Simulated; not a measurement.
`BN(C)CC` + H₂ → `BN(C)C` + CH₄ at 400 K and 1 bar (hydrogenolysis of a C–C bond).

Isolated molecules relaxed with PBE0-D4/def2-TZVP; ΔE leaves out vibrations. CBS: MP2 limit from def2 TZ/QZ plus the TZ coupled-cluster correction, frozen cores. This one scheme is used for every species. One conformer a species, not always the lowest.

| species | CCSD(T)/CBS energy (Eh) | H − E (kJ/mol) | S (J/(mol·K)) |
| --- | --- | --- | --- |
| `BN(C)CC` | -199.69839 | 382.8 | 358.6 |
| H₂ | -1.17544 | 38.0 | 139.0 |
| `BN(C)C` | -160.43703 | 301.8 | 317.9 |
| CH₄ | -40.46206 | 131.3 | 197.2 |

H − E and S are ideal-gas, rigid-rotor, harmonic terms from PBE0-D4/def2-TZVP, for one conformer and one mirror image of each species. For small species the MP2-based limit differs from directly extrapolated CCSD(T) by up to some mEh (0.8 for H₂); such offsets cancel only in part. 1 Eh = 2625.50 kJ/mol, R = 8.31446 J/(mol·K).

Q: By hand: ΔE, ΔH, ΔS and ΔG.

A: ΔE = (-160.43703) + (-40.46206) − (-199.69839) − (-1.17544) = -0.02526 Eh = -66.3 kJ/mol. Δ(H − E) = 301.8 + 131.3 − 382.8 − 38.0 = 12.3, so ΔH = -54.0 kJ/mol. ΔS = 317.9 + 197.2 − 358.6 − 139.0 = 17.5 J/(mol·K). ΔG = -54.0 − 400 × (17.5)/1000 = -61.0 kJ/mol.

Q: By hand: the equilibrium constant, and the temperature at which ΔG would vanish if ΔH and ΔS stayed fixed.

A: log₁₀ K = −ΔG/(RT ln 10) = 8.0. ΔH and −TΔS have one sign here, so there is no such temperature.

ΔH outweighs TΔS. A doubt of 5 kJ/mol in ΔE shifts log₁₀ K by 0.7 here. Other conformers and mirror images would add mixing entropy, several J/(mol·K) or more a flexible species. These are equilibria of isolated gas molecules and say nothing of rates. Largest T1 diagnostic: 0.012 (customary marks: 0.02 for closed shells, 0.045 for open ones).

Wall times of runs on species here (2 to 15 atoms): PBE0-D4/def2-TZVP relaxation (4 runs), 0.15 to 60 s each; PBE0-D4/def2-TZVP vibrational analysis (4 runs), 0.15 s to 17 min each. They ran on 2 to 4 threads of Intel Xeon at 2.5 GHz (where recorded). Some hosts were shared with other jobs. The program was a development build.
